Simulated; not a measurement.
One change: `C[CH](O)[GaH2]` becomes `CC(O)[SeH]`.

PBE0-D4/def2-TZVP geometries, multiplicity 1. Each molecule was computed in one conformer, which needn't be the lowest. `C[CH](O)[GaH2]` holds a close contact that its SMILES doesn't draw: Ga···O 2.32 Å.

Scalar relativity is left out up to krypton. Spin–orbit coupling is left out; it splits and shifts lone-pair levels of the heavy atoms by tenths of an eV.

```tsv
property	`C[CH](O)[GaH2]`
LUMO energy (PBE/def2-TZVPP) / eV	-1.59
size of the dipole moment (PBE/def2-TZVPP) / D	2.01
HOMO energy (PBE0/def2-TZVPP) / eV	-6.76
HOMO–LUMO gap (ωB97M-V/def2-TZVPP) / eV	9.85
HOMO–LUMO gap (B3LYP/def2-TZVPP) / eV	5.50
HOMO–LUMO gap (PBE0/def2-TZVPP) / eV	5.96
```

Task: Give the same properties after the change, and the shifts. (An estimate is asked.)

Result: the program gave:
```tsv
property	`CC(O)[SeH]`	shift
LUMO energy (PBE/def2-TZVPP) / eV	-0.76	0.83
size of the dipole moment (PBE/def2-TZVPP) / D	2.56	0.55
HOMO energy (PBE0/def2-TZVPP) / eV	-6.61	0.15
HOMO–LUMO gap (ωB97M-V/def2-TZVPP) / eV	10.83	0.98
HOMO–LUMO gap (B3LYP/def2-TZVPP) / eV	6.26	0.76
HOMO–LUMO gap (PBE0/def2-TZVPP) / eV	6.77	0.81
```

With PBE0 the HOMO rises by 0.15 eV and the LUMO rises by 0.96 eV, so the gap widens by about 0.81 eV. PBE moves the HOMO by 0.11 eV and ωB97M-V by 0.17 eV. Dipoles are sizes alone; their direction can turn.

B3LYP here is the variant with VWN-RPA as its local correlation; programs differ in this.

Positive LUMOs are unbound, so they and the gaps depend on the basis.

Wall times of runs on species here (10 to 11 atoms): PBE0-D4/def2-TZVPP single point (2 runs), 2.2 to 4.1 s each on 2 to 4 threads; PBE0-D4/def2-TZVP vibrational analysis, 75 s on one NVIDIA H100 GPU, with 2 threads. They ran on AMD EPYC 7R13 or Arm Neoverse V2. The hosts and some GPUs were shared, and the program was a development build.
